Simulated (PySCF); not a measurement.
Species: Rh(C5H4SH)(CO)2, C₇H₅O₂RhS (singlet state).
Bonds: Rh1–C2, Rh1–C4, Rh1–C5, Rh1–C6, Rh1–C7, Rh1–C13, Rh1–C15, C2–S3, C2–C4, C2–C7, C4–C5, C5–C6, C6–C7, C13–O14, C15–O16. Hydrogens: H8 on S3; H9 on C4; H10 on C5; H11 on C6; H12 on C7.

Method: PBE0-D3(BJ)/def2-SVP geometry optimisation, gas phase, def2 core potentials past Kr (PySCF 2.14.0).

(1) How far are the bound atoms from Rh1?

(2) List the angles at Rh1, the widest 15.

(3) Describe the arrangement about Rh1 in numbers.

(4) What are the other bond lengths?

(5) Give some angles away from the centre.

(6) What are the rotational constants (commonest isotopes, rigid rotor)?

Answers

(1) 7 atoms: C13 1.847 Å, C15 1.853 Å, C6 2.216 Å, C4 2.256 Å, C5 2.284 Å, C2 2.306 Å, C7 2.319 Å. The nearest atom not counted as bound is H11, at 2.95 Å.

(2) 
```
      angle  degrees  distance of the outer atoms (Å)
 C6–Rh1–C15    166.9                             4.04
 C4–Rh1–C13    157.2                             4.02
 C2–Rh1–C13    151.7                             4.03
 C7–Rh1–C15    136.5                             3.88
 C5–Rh1–C15    133.4                             3.80
 C5–Rh1–C13    121.3                             3.61
 C7–Rh1–C13    117.5                             3.57
 C2–Rh1–C15    107.7                             3.37
 C4–Rh1–C15    105.7                             3.28
 C6–Rh1–C13    102.8                             3.18
C13–Rh1–C15     90.2                             2.62
  C4–Rh1–C6     61.4                             2.28
  C5–Rh1–C7     61.0                             2.34
  C2–Rh1–C5     60.8                             2.32
  C2–Rh1–C6     60.8                             2.29
```

(3) Angles from 35.5° to 166.9°. Some of the bound atoms are bonded to each other. The Rh–C distances aren't all alike: 1.847 to 2.319 Å.

(4) C2–S3 1.759 Å; C2–C4 1.451 Å; C2–C7 1.410 Å; C4–C5 1.413 Å; C5–C6 1.430 Å; C6–C7 1.437 Å; C13–O14, C15–O16 1.146 Å. (A selection.)

(5) Rh1–C2–S3 128.0°, Rh1–C2–C4 69.6°, Rh1–C2–C7 72.8°, S3–C2–C4 122.6°, S3–C2–C7 129.0°, C4–C2–C7 108.1°, Rh1–C4–C2 73.3°, Rh1–C4–C5 73.0°, C2–C4–C5 108.4°, Rh1–C5–C4 70.8°.

(6) A = 1184, B = 663.6, C = 513.1 MHz: an asymmetric top.

Point group: C1 (no symmetry element, even within 0.4 Å). Charge 0, singlet. PBE0-D3(BJ)/def2-SVP frequencies: not computed here.

Hardware: Arm Neoverse V1, one thread, no GPU, shared host with 32 logical CPUs at a one-minute load of 12. Cost: 5.9 min of wall time, 0.96 GiB resident at most. That covers the optimisation of the geometry.
